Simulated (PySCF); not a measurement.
## Unknown compound

An unknown has the formula C$_{5}$H$_{12}$OSi$_{3}$. Its calculated NMR data are:

1H NMR (400 MHz, computed): δ 7.98 (q, 1H), 4.80 (m, 1H), 4.38 (s, 3H), 4.27 (d, 3H), 2.72 (m, 2H), 2.36 (m, 2H).

13C{1H} NMR (computed): δ 205.4 (C), 167.9 (C), 166.2 (CH), 40.8 (CH2).

Theory: shielding tensors at PBE0/pcSseg-1 (GIAO), geometry: GFN2-xTB, in PySCF (no solvent, a single conformation, no relativistic terms, rapidly exchanging positions averaged).

References, each an isolated molecule treated in the same way: 1H (σ = 31.72 ppm), 13C (σ = 186.93 ppm) vs TMS.

Task: Choose the structure that fits.
A. O=C1C[SiH](/C([SiH3])=C/[SiH3])C1
B. CC(=O)C1=C[SiH2]C1([SiH3])[SiH3]
C. C#C[SiH2][Si@H]1C[C@H](O[SiH3])C1
D. C=C[Si@@H]1CC(=C)[SiH2][SiH2]O1
E. [SiH3]C([SiH3])([SiH3])c1ccco1
F. O=C1C[C@H](/C([SiH3])=C\[SiH3])[SiH2]1

Result: A. 

- Rings plus π bonds: 3 (1 ring in the answer).
- 4 carbon signals for 5 carbons: some carbons are equivalent by symmetry or fast rotation.
- Carbon types of the structure: 2 × C, 1 × CH, 2 × CH2, leaving 7 H on heteroatoms.
- δC 205.4: ketone carbonyl carbon; low-lying n→π* states of the double bond to the heteroatom give a large paramagnetic term (-275 ppm).
- δC 167.9: fully substituted alkene carbon.
- δC 166.2: alkene CH.
- δH 7.98: hydrogen on an alkene CH; attached to an sp2 carbon and in the plane of the double bond.
- δH 2.72, 2.36: hydrogen on an sp3 CH2 bonded to Si, α to a carbonyl; α to C=O.

The others: CC(=O)C1=C[SiH2]C1([SiH3])[SiH3] would give 5 carbon signals, not 4; C#C[SiH2][Si@H]1C[C@H](O[SiH3])C1 would give 7 signals for carbon-bound and other non-exchanging H, not 6; C=C[Si@@H]1CC(=C)[SiH2][SiH2]O1 would give 5 carbon signals, not 4; [SiH3]C([SiH3])([SiH3])c1ccco1 would give 5 carbon signals, not 4; O=C1C[C@H](/C([SiH3])=C\[SiH3])[SiH2]1 would give 5 carbon signals, not 4.

Shifts are as computed. Against solution values, carbons near 30 ppm lie about +3 ppm off and those near 130 ppm about +5 ppm. Of 1309 compounds with measured shifts, 239 miss one by over three times the rms of a fit or turn the order of signals round; such compounds aren't used in these exercises. Multiplicities follow the n + 1 count of equivalent neighbours, as no J values were calculated; m marks all less simple cases, F and P coupling included.

Cost: 6 timed runs behind this (PBE0/pcSseg-1 NMR shielding; inputs of 21 atoms) needed 63 s to 2.7 min of wall time each (median 90 s), on one thread of various Arm Neoverse and Intel Xeon processors. The hosts were shared, so the times are rough.
